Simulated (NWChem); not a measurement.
Molecule: GaH4OF; SMILES of its parts O.[F][GaH2]

```xyz
7

Ga     0.4098    -0.2996     0.0278
H      0.9681    -0.6975     1.4382
H      1.0980    -0.3521    -1.3895
F     -1.4043    -0.3682    -0.0728
O     -0.1179     1.7996     0.1838
H     -1.0476     1.4731     0.1269
H      0.0556     2.2554    -0.6576
```
Atoms are numbered in this order, from 1.

Results from NWChem. Pople sets run with spherical d functions. All runs use the structure optimised with B3LYP/6-31G* (spherical d). Vzz is the largest principal value of the second derivative of the potential at the nucleus (NWChem prints the opposite sign); η is the asymmetry. Non-relativistic.

| level | Vzz Ga1 (a.u.) | η Ga1 | Vzz O5 (a.u.) | η O5 |
|---|---|---|---|---|
| PBE/def2-TZVP | 2.399 | 0.86 | -1.342 | 0.88 |
| PBE/6-31G* | 1.839 | 0.76 | -1.318 | 0.85 |
| PBE0/def2-TZVP | 2.534 | 0.87 | -1.364 | 0.90 |
| PBE0/def2-SVP | ___ | ___ | ___ | 0.88 |

### Question
Complete the blanks.

### Answer

- PBE0/def2-SVP, Vzz Ga1 (a.u.): 2.090
- PBE0/def2-SVP, η Ga1: 0.97
- PBE0/def2-SVP, Vzz O5 (a.u.): -1.388
